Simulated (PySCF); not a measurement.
The geometry has Ih symmetry (within 0.05 Å) and had no frequency check at the DFT level, so a distortion to lower symmetry isn't ruled out.

Cartesian coordinates (Å):
```xyz
36

B     -0.8108     1.3051     0.7324
B      0.5362     1.5604    -0.4182
B     -0.5362    -1.5604     0.4181
B      1.0284    -0.9155     1.0006
B     -1.0284     0.9155    -1.0008
B      0.8587     0.8556     1.1949
B     -0.5065    -0.2250     1.6093
B      0.8107    -1.3051    -0.7325
B     -0.8586    -0.8556    -1.1950
B      0.5064     0.2250    -1.6094
B      1.6728     0.1880    -0.2523
B     -1.6728    -0.1880     0.2522
C     -1.5459     2.4886     1.3965
N     -2.0982     3.3781     1.8958
C      1.0224     2.9752    -0.7974
N      1.3879     4.0387    -1.0821
C     -1.0223    -2.9752     0.7974
N     -1.3877    -4.0386     1.0829
C      1.9607    -1.7457     1.9081
N      2.6610    -2.3698     2.5905
C     -1.9608     1.7457    -1.9082
N     -2.6613     2.3697    -2.5904
C      1.6372     1.6314     2.2784
N      2.2223     2.2144     3.0928
C     -0.9657    -0.4290     3.0686
N     -1.3111    -0.5823     4.1653
C      1.5460    -2.4885    -1.3966
N      2.0989    -3.3778    -1.8956
C     -1.6373    -1.6314    -2.2784
N     -2.2230    -2.2146    -3.0923
C      0.9657     0.4290    -3.0687
N      1.3109     0.5821    -4.1655
C      3.1896     0.3584    -0.4811
N      4.3295     0.4866    -0.6532
C     -3.1896    -0.3584     0.4810
N     -4.3295    -0.4865     0.6531
```
Charge -2, spin multiplicity 1.

### Question
What is the computed HOMO and total energy (PBE0-D3(BJ)/def2-SVPD // B3LYP-D3(BJ)/def2-SVP (PySCF 2.14.0))?

### Answer

| Item | Result |
|---|---|
| HOMO | -4.46 eV |
| total energy | -1410.4363 Ha |
